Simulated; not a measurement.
All-electron atom: the dubnium ion Db13+ in [Xe] 4f14 5d10 5f13 6s1 (not the ground configuration). Calculated with a radial shooting solver on a logarithmic mesh with Libxc functionals: non-relativistic Kohn-Sham, PBE, spin-polarised, spherical densities, point nucleus; open shells are filled with parallel spins first (spin-orbit coupling, left out, can overturn this in heavy ions); relativity is left out, which matters for an element this heavy.

Unscreened Slater integrals over Kohn-Sham orbitals (eV). They are taken over the spin-up orbitals.

integral    value
F0(6s,6s)  20.199
F0(6s,5f)  23.273
G3(6s,5f)  4.0362
F0(6s,5d)  24.042
G2(6s,5d)  2.5673
F0(6s,5p)  24.314
G1(6s,5p)  1.9876
F0(5f,5f)  31.113
F2(5f,5f)  16.052
F4(5f,5f)  10.746
F6(5f,5f)  7.9992
F0(5f,5d)  33.407
F2(5f,5d)  17.167
F4(5f,5d)  11.523
G1(5f,5d)  21.321
G3(5f,5d)  13.464
G5(5f,5d)  9.7189
F0(5f,5p)  34.287
F2(5f,5p)  17.430
G2(5f,5p)  16.176
G4(5f,5p)  11.180
F0(5d,5d)  36.354
F2(5d,5d)  19.298
F4(5d,5d)  13.237
F0(5d,5p)  37.508
F2(5d,5p)  19.987
G1(5d,5p)  25.428
G3(5d,5p)  16.169
F0(5p,5p)  38.806
F2(5p,5p)  20.944

Derived for the open shells (J is the average intra-shell exchange parameter used in DFT+U). 5f: F4/F2 = 0.669, F6/F2 = 0.498, J = (286 F2 + 195 F4 + 250 F6)/6435 = 1.350 eV.

The run behind this took 0.33 s of wall time on one thread (processor not recorded).
